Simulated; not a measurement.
All-electron atom: Rf+ in [Rn] 5f14 6d0.75 7s2 6f0.25 (fractional occupations, a model configuration).

Method: scalar-relativistic Kohn-Sham, TASK exchange with Perdew-Wang LDA correlation, spin-polarised, spherical densities, finite nucleus; open shells are filled with parallel spins first (spin-orbit coupling, left out, can overturn this in heavy ions); meta-GGA in the generalised Kohn-Sham scheme; Fermi nuclear charge, rms radius 5.95 fm (estimated from 0.836 A^(1/3) + 0.57 fm); computed with a radial shooting solver on a logarithmic mesh with Libxc functionals.

Energy parts (hartree):
part                       energy
total                 -38463.2544
kinetic                48112.0883
electron-nucleus      -99985.7437
Hartree                13998.1406
exchange-correlation    -587.7396

Orbitals (lengths in bohr, moments of r in powers of bohr):
| orbital | occ. | eigenvalue (hartree) | <r> |
|---|---|---|---|
| 1s up | 1 | -5800.638 | 0.01124 |
| 1s down | 1 | -5800.638 | 0.01124 |
| 2s up | 1 | -1142.079 | 0.04713 |
| 2s down | 1 | -1142.078 | 0.04713 |
| 2p up | 3 | -900.0167 | 0.04578 |
| 2p down | 3 | -900.0161 | 0.04578 |
| 3s up | 1 | -300.3243 | 0.1222 |
| 3s down | 1 | -300.3244 | 0.1222 |
| 3p up | 3 | -234.7876 | 0.1295 |
| 3p down | 3 | -234.7876 | 0.1295 |
| 3d up | 5 | -188.3683 | 0.1188 |
| 3d down | 5 | -188.3681 | 0.1188 |
| 4s up | 1 | -82.50275 | 0.2616 |
| 4s down | 1 | -82.50245 | 0.2616 |
| 4p up | 3 | -61.14675 | 0.2877 |
| 4p down | 3 | -61.14646 | 0.2877 |
| 4d up | 5 | -43.38627 | 0.2970 |
| 4d down | 5 | -43.38588 | 0.2970 |
| 4f up | 7 | -25.87378 | 0.2852 |
| 4f down | 7 | -25.87348 | 0.2852 |
| 5s up | 1 | -19.97203 | 0.5268 |
| 5s down | 1 | -19.97138 | 0.5268 |
| 5p up | 3 | -13.02328 | 0.6015 |
| 5p down | 3 | -13.02299 | 0.6015 |
| 5d up | 5 | -6.78008 | 0.6901 |
| 5d down | 5 | -6.78002 | 0.6901 |
| 5f up | 7 | -1.05210 | 0.9360 |
| 5f down | 7 | -1.04807 | 0.9316 |
| 6s up | 1 | -3.37631 | 1.145 |
| 6s down | 1 | -3.37195 | 1.142 |
| 6p up | 3 | -1.70088 | 1.452 |
| 6p down | 3 | -1.68317 | 1.441 |
| 6d up | 0.75 | -0.40107 | 2.322 |
| 6f up | 0.25 | -0.04913 | 14.19 |
| 7s up | 1 | -0.53528 | 2.936 |
| 7s down | 1 | -0.50008 | 3.032 |

The highest occupied level is 6f up at -1.337 eV. The spin density at the nucleus is 39.63 e/bohr^3 (1s 1.16, 2s -0.99, 3s 0.72, 4s 0.33, 5s 0.89, 6s -25.22, 7s 62.75).

Empty levels of this run are not shown, since the potential may be unsettled where no density lies.

Cost: the calculation behind this needed 0.64 s on one thread (processor not recorded).
